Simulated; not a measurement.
Two structures of C₂H₁₀SSi, singlet, reached by relaxing down either side of one saddle point (PBE0-D4/def2-TZVP). Energies are electronic, without zero-point energy. Computed with an electronic-structure code (basis: def2-TZVPP and def2-QZVPP); correlated methods freeze the cores. Extrapolation: Hartree–Fock as exp(−7.88 √X), correlation as X^−2.97. First:

Si1  (-0.668, -0.953, 1.286)
S2  (0.965, -2.112, 0.528)
H3  (-1.703, -0.771, 0.233)
H4  (-1.227, -1.800, 2.370)
C5  (-0.127, 0.708, 1.938)
H6  (-0.410, -0.186, -2.185)
C7  (0.306, 0.600, -2.424)
H8  (1.277, -1.237, -0.444)
H9  (0.319, 1.312, 1.144)
H10  (-0.983, 1.256, 2.340)
H11  (0.614, 0.587, 2.731)
H12  (-0.074, 1.199, -3.250)
H13  (0.451, 1.242, -1.554)
H14  (1.258, 0.154, -2.712)
(Å)

Second:

Si1  (-1.092, 0.254, 0.046)
S2  (2.169, -2.187, 0.312)
H3  (-2.480, 0.794, -0.025)
H4  (-1.219, -1.232, 0.152)
C5  (-0.228, 0.915, 1.567)
H6  (0.831, -2.292, 0.342)
C7  (-0.161, 0.686, -1.517)
H8  (2.213, -2.433, -1.006)
H9  (-0.165, 2.005, 1.532)
H10  (-0.763, 0.638, 2.479)
H11  (0.789, 0.519, 1.632)
H12  (-0.655, 0.275, -2.400)
H13  (-0.096, 1.770, -1.641)
H14  (0.856, 0.289, -1.474)
(Å)

Which bonds change from the first to the second?

CH₆SSi ([CH3][SiH2][SH]) + CH₄ → C₂H₈Si (C[SiH2]C) + H₂S; bonds formed: Si1–C7, S2–H6; bonds broken: Si1–S2, H6–C7.

Give the saddle point's structure and its height above each. (Judge from chemistry; the value comes from the calculation.)

Computed: 3.064 eV above the first and 2.393 eV above the second (CCSD(T) at an estimated basis limit (MP2 extrapolated from triple and quadruple zeta, plus CCSD(T) − MP2 in triple zeta)).
```xyz
14
angstrom
Si -0.7765 -0.2033 0.2665
S 1.1990 -1.8800 0.1535
H -1.8335 0.7991 -0.1204
H -1.5480 -1.4631 0.3484
C 0.0274 0.6179 1.7328
H 0.4467 -0.6751 -0.9649
C -0.0730 0.2240 -1.7346
H 2.2008 -1.0251 0.4238
H 0.8634 1.2392 1.3997
H -0.6969 1.2716 2.2258
H 0.4182 -0.1220 2.4300
H -1.0247 0.0278 -2.2253
H 0.0619 1.2860 -1.5319
H 0.7352 -0.0971 -2.4035
```

No T1 diagnostic of these runs exceeds 0.011. The start structure is not quite a true minimum (one mode of 30i cm⁻¹).

Labels in which every atom is bracketed show which atoms are joined, not bond orders.

For scale, one of the runs: CCSD(T)/def2-TZVPP, 286 basis functions, launched by `dft run in.yaml --threads 8 --pin off --events-out ev --progress --plain --max-ram 19148MiB`. The run took 37 s on 8 CPU threads of an Intel Xeon 6975P-C (shared host), with 8.8 GiB of host memory at its peak.
